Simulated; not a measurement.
All-electron atom: Ga4+ in [Ne] 3s1 3p6 3d10 (not the ground configuration). All-electron calculation, scalar-relativistic Kohn-Sham, PBE, spin-polarised, spherical densities, finite nucleus; open shells are filled with parallel spins first; Fermi nuclear charge, rms radius 3.9973 fm. Program: a radial shooting solver on a logarithmic mesh with Libxc functionals.

Unscreened Slater integrals over Kohn-Sham orbitals (cm^-1). They are taken over the spin-up orbitals.

\begin{tabular}{lr}
integral & value \\ \hline
F0(3d,3d) & 273830 \\
F2(3d,3d) & 128990 \\
F4(3d,3d) & 80703 \\
F0(3d,3p) & 283710 \\
F2(3d,3p) & 135480 \\
G1(3d,3p) & 166070 \\
G3(3d,3p) & 101810 \\
F0(3d,3s) & 288040 \\
G2(3d,3s) & 126570 \\
F0(3d,2p) & 376500 \\
F2(3d,2p) & 78139 \\
G1(3d,2p) & 60273 \\
G3(3d,2p) & 34296 \\
F0(3p,3p) & 296640 \\
F2(3p,3p) & 148590 \\
F0(3p,3s) & 301130 \\
G1(3p,3s) & 199380 \\
F0(3p,2p) & 402490 \\
F2(3p,2p) & 81913 \\
G0(3p,2p) & 31625 \\
G2(3p,2p) & 33432 \\
F0(3s,3s) & 306060 \\
F0(3s,2p) & 407300 \\
G1(3s,2p) & 33791 \\
F0(2p,2p) & 1051200 \\
F2(2p,2p) & 496350 \\
\end{tabular}

Run time: the run behind this took 0.11 s of wall time on one thread (processor not recorded).
